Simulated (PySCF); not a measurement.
All values are calculated (PySCF 2.14): structure optimised with GFN2-xTB, shieldings: GIAO PBE0/pcSseg-1. Gas phase, one averaged value for each set of equivalent atoms, one conformer, non-relativistic.

Chemical shifts δ = σref − σ; ¹H (σ = 31.72 ppm), ¹³C (σ = 186.93 ppm) against TMS, all at this level. Shifts are as computed. Against solution values, carbons near 30 ppm lie about +3 ppm off and those near 130 ppm about +5 ppm (rms about the fit 2.1 ppm; single classes can miss by 10 ppm). Of 1328 compounds with measured shifts, 309 miss one by over three times the rms of a fit or turn the order of signals round; such compounds aren't used in these exercises. Signals without a measured value on file couldn't be tested in this way; 1H shifts scatter by 0.2 ppm about their fit, and single ones miss by 0.5 ppm.

Problem. Order these molecules by the shift of their most shielded carbon, lowest δ first.
A. N#Cc1ccccc(=O)c1
B. Cn1cc(F)cn1
C. C/N=C/[C@@H](F)C#N
D. Cn1ccnc1F

Solution. D (30.6 ppm, methyl carbon bonded to N), B (40.9 ppm, methyl carbon bonded to N), C (50.6 ppm, methyl carbon bonded to N), A (125.2 ppm, unsaturated ring carbon).

Problem. Order these molecules by the shift of their most shielded carbon-bound hydrogen, lowest δ first.
A. Cn1cc(F)cn1
B. N#Cc1ccccc(=O)c1
C. Cn1ccnc1F

Solution. C (3.63 ppm, hydrogen on a methyl carbon bonded to N), A (3.98 ppm, hydrogen on a methyl carbon bonded to N), B (7.16 ppm, hydrogen on a unsaturated ring CH).

Problem. How many ¹³C and ¹H signals does each give (equivalence by symmetry and fast rotation, but not about amide C–N or C=N bonds)? `N#Cc1ccccc(=O)c1`, `Cn1ccnc1F`, `C/N=C/[C@@H](F)C#N`, `C/N=C\[C@H](F)C#N`, `Cn1cc(F)cn1`

Solution. N#Cc1ccccc(=O)c1: 8 C, 5 H; Cn1ccnc1F: 4 C, 3 H; C/N=C/[C@@H](F)C#N: 4 C, 3 H; C/N=C\[C@H](F)C#N: 4 C, 3 H; Cn1cc(F)cn1: 4 C, 3 H.

Time and hardware: 5 timed runs behind this (PBE0/pcSseg-1 NMR shielding; inputs of 12 to 15 atoms) took 9.7 to 67 s of wall time each (median 23 s), on one thread of various Arm Neoverse and Intel Xeon processors. The hosts were shared, so the times are rough.
